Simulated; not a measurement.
def2 core potentials replace the inner electrons of Sn.

## football cage [(HSn)11(Sn)O14(OH)6]2+, six-coordinate site, radical (charge 2, multiplicity 2)

Calculation: CAM-B3LYP-D3(BJ)/def2-SVP // PBE-D3(BJ)/def2-SVP.

```yaml
highest_occupied_spin_orbital: -12.87 eV
total_energy: -4084.8903 Ha
```

```xyz
49

Sn     3.3471     0.0042    -0.1529
Sn     1.7095     2.8383     0.2817
Sn    -1.5559     2.8267    -0.1508
Sn    -3.1895     0.0055     0.2991
Sn    -1.5511    -2.8176    -0.1257
Sn     1.7128    -2.8256     0.2930
O      2.6793     1.3413     1.3658
O     -0.0678     2.8935     1.3720
O     -2.3749     1.5854     1.3870
O     -2.3700    -1.5651     1.3988
O     -0.0564    -2.8777     1.3996
O      2.6862    -1.3330     1.3806
Sn     2.0402     0.0191     2.9749
Sn    -0.9156     1.7213     2.9645
Sn    -0.9170    -1.6866     2.9803
O      0.0612     0.0138     2.1637
O      1.0411     1.7391     3.9191
O     -1.7763     0.0192     3.9845
O      0.9725    -1.5826     4.0422
O      2.5123     1.5746    -1.2452
O      0.2165     2.9035    -1.2463
O     -2.5098     1.3248    -1.2342
O     -2.5062    -1.3260    -1.2228
O      0.2169    -2.9004    -1.2263
O      2.5134    -1.5715    -1.2368
Sn     1.0545     1.7031    -2.8235
Sn    -1.8996    -0.0056    -2.8136
Sn     1.0543    -1.7095    -2.8151
O      0.0710    -0.0022    -2.0034
O     -0.8652     1.6060    -3.8031
O     -0.8641    -1.6223    -3.7948
O      1.9324    -0.0071    -3.8032
H      5.0490     0.0026    -0.3149
H      2.5443     4.3243     0.4092
H     -2.4075     4.3013    -0.2928
H     -4.8927     0.0017     0.4367
H     -2.3995    -4.2954    -0.2541
H      2.5449    -4.3132     0.4293
H     -1.6336     2.9539     3.9204
H     -1.6302    -2.9319     3.9236
H      1.1901     2.0299     4.8413
H     -2.5341     0.0175     4.6009
H      1.3770    -2.3184     4.5443
H      1.7630     2.9303    -3.7920
H     -3.3271    -0.0112    -3.7660
H      1.7639    -2.9470    -3.7696
H     -1.2207     2.2168    -4.4769
H     -1.2196    -2.2386    -4.4637
H      2.6316    -0.0091    -4.4848
```
Charge +2, spin multiplicity 2.
